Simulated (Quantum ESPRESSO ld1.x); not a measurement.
Results of a calculation; reference values are marked as such.
Q: Species: Pa21+. Configuration: [Xe] 4f14 5d2 (the NIST ground configuration). Level of theory: scalar-relativistic Kohn-Sham, LDA (Slater exchange, VWN5 correlation), spin-polarised, spherical densities, point nucleus; open shells are filled with parallel spins first (ld1.x of Quantum ESPRESSO 7.5). Some entries of the table are withheld. Estimate them.

orbital  occ.  eigenvalue (eV)  <1/r> (bohr^-1)
1s up       1          -113448            120.6
1s down     1          -113448            120.6
2s up       1         -21511.9            28.39
2s down     1         -21511.4            28.39
2p up       3         -18013.6            23.81
2p down     3         -18013.1            23.81
3s up       1         -5757.79            10.47
3s down     1         -5757.50            10.47
3p up       3         -4784.23            9.185
3p down     3         -4783.92            9.185
3d up       5         -3928.34            8.536
3d down     5         -3927.92            8.536
4s up       1         -1794.38            4.581
4s down     1         -1793.86            4.581
4p up       3         -1474.93            4.042
4p down     3         -1474.39            4.042
4d up       5         -1150.01            3.660
4d down     5         -1149.39            3.661
4f up       7         -804.137            3.329
4f down     7         -803.469            3.331
5s up       1         -724.774            2.151
5s down     1         -722.251            2.155
5p up       3         -617.861            1.909
5p down     3         -615.022            1.912
5d up       2         -500.617            1.686
5d down     0         -497.629            1.688
6s up       0              (1)            1.214
6s down     0              (2)            1.209
6p up       0              (3)              (4)
6p down     0              (5)              (6)

A: 
(1) 6s up eigenvalue (eV): -389.071
(2) 6s down eigenvalue (eV): -386.925
(3) 6p up eigenvalue (eV): -343.667
(4) 6p up <1/r> (bohr^-1): 1.102
(5) 6p down eigenvalue (eV): -341.857
(6) 6p down <1/r> (bohr^-1): 1.097

The run behind this took 0.93 s (wall time) on one thread (processor not recorded).
